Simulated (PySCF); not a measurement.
**C2H11AlO4Si3**

C2H11AlO4Si3 is a molecule, neutral, singlet. The structure, one conformer, was relaxed in the gas phase by PBE0-D3(BJ)/def2-SVP. No frequency run checks that it is a minimum.

SMILES: [CH3][Al]([CH3])[O][SiH]1O[SiH2]O[SiH2]O1

Coordinates in Å:
```
O1     -0.065    0.070   -2.240
Si2    -1.379    1.077   -2.352
O3     -2.594    0.427   -1.421
Si4    -2.682   -0.981   -0.541
O5     -1.216   -1.747   -0.671
Si6     0.236   -1.311   -1.359
O7      1.339   -1.007   -0.203
Al8     1.576    0.013    1.171
C9      0.076    1.168    1.646
C10     3.291   -0.120    2.078
H11    -1.024    2.420   -1.823
H12    -1.826    1.161   -3.767
H13    -2.954   -0.652    0.883
H14    -3.749   -1.852   -1.100
H15     0.701   -2.384   -2.257
H16     0.307    1.878    2.456
H17    -0.786    0.562    1.976
H18    -0.272    1.753    0.778
H19     3.355    0.532    2.963
H20     4.117    0.152    1.400
H21     3.486   -1.155    2.405
```

Shieldings: GIAO PBE0/pcSseg-1. Shifts are against computed references at the same level: C TMS (σ 184.4 ppm), H TMS (σ 31.27 ppm), Si TMS (σ 352.0 ppm). Core levels by delta-SCF with SCAN, pcX-2 on the ionised atom and pcseg-1 elsewhere, spin-free X2C (2p3/2 is the spin-free 2p value less a third of a first-order spin-orbit splitting); from the vacuum level, for chosen atoms.

**Question.** Give the shieldings and core levels atom by atom.

**Answer.** 
```json
{"atoms": "O1", "bonded to": "2 Si", "σ (ppm)": "226.4", "δ (ppm)": "-", "core level (eV)": "1s 537.86"}
{"atoms": "Si2", "bonded to": "2 O + 2 H", "σ (ppm)": "386.6", "δ (ppm)": "-34.6", "core level (eV)": "2p3/2 108.07"}
{"atoms": "O3", "bonded to": "2 Si", "σ (ppm)": "250.8", "δ (ppm)": "-", "core level (eV)": "-"}
{"atoms": "Si4", "bonded to": "2 O + 2 H", "σ (ppm)": "386.3", "δ (ppm)": "-34.3", "core level (eV)": "-"}
{"atoms": "O5", "bonded to": "2 Si", "σ (ppm)": "226.4", "δ (ppm)": "-", "core level (eV)": "1s 537.85"}
{"atoms": "Si6", "bonded to": "3 O + 1 H", "σ (ppm)": "421.3", "δ (ppm)": "-69.3", "core level (eV)": "2p3/2 108.06"}
{"atoms": "O7", "bonded to": "1 Al + 1 Si", "σ (ppm)": "193.3", "δ (ppm)": "-", "core level (eV)": "1s 537.23"}
{"atoms": "Al8", "bonded to": "2 C + 1 O", "σ (ppm)": "345.9", "δ (ppm)": "-", "core level (eV)": "-"}
{"atoms": "C9", "bonded to": "1 Al + 3 H", "σ (ppm)": "193.9", "δ (ppm)": "-9.5", "core level (eV)": "-"}
{"atoms": "C10", "bonded to": "1 Al + 3 H", "σ (ppm)": "195.6", "δ (ppm)": "-11.1", "core level (eV)": "-"}
{"atoms": "H11", "bonded to": "1 Si", "σ (ppm)": "26.09", "δ (ppm)": "5.18", "core level (eV)": "-"}
{"atoms": "H12", "bonded to": "1 Si", "σ (ppm)": "26.08", "δ (ppm)": "5.19", "core level (eV)": "-"}
{"atoms": "H13", "bonded to": "1 Si", "σ (ppm)": "26.09", "δ (ppm)": "5.18", "core level (eV)": "-"}
{"atoms": "H14", "bonded to": "1 Si", "σ (ppm)": "26.10", "δ (ppm)": "5.17", "core level (eV)": "-"}
{"atoms": "H15", "bonded to": "1 Si", "σ (ppm)": "26.71", "δ (ppm)": "4.55", "core level (eV)": "-"}
{"atoms": "H16 H17 H18", "bonded to": "1 C", "σ (ppm)": "31.45", "δ (ppm)": "-0.18", "core level (eV)": "-"}
{"atoms": "H19 H20 H21", "bonded to": "1 C", "σ (ppm)": "31.52", "δ (ppm)": "-0.25", "core level (eV)": "-"}
```

Values are those of this one static structure, with the three H of a rotating XH3 group averaged; atoms that internal rotation interchanges would show their mean in an NMR spectrum.

**Question.** By CAM-B3LYP/def2-SVPD (TDDFT singlets, Tamm-Dancoff triplets, ionisation by delta-SCF), where does absorption start, and what does vertical ionisation take?

**Answer.** The first singlet with intensity lies at 6.77 eV (f 0.167); what lies below it is dark. The lowest singlet lies at 6.12 eV (f 0.000), the strongest of the first 6 at 6.77 eV (f 0.167), the lowest triplet at 5.80 eV; vertical ionisation takes 10.02 eV.

Timing: 3 timed runs behind this (inputs of 21 atoms) took 2.5 to 23 min of wall time each, on one thread of Arm Neoverse N1. For example: PBE0/pcSseg-1 NMR shielding, 2.5 min; TDDFT CAM-B3LYP/def2-SVPD, 23 min. The times give a sense of scale, and aren't a controlled comparison. The hosts were shared with other jobs, which can slow a run.
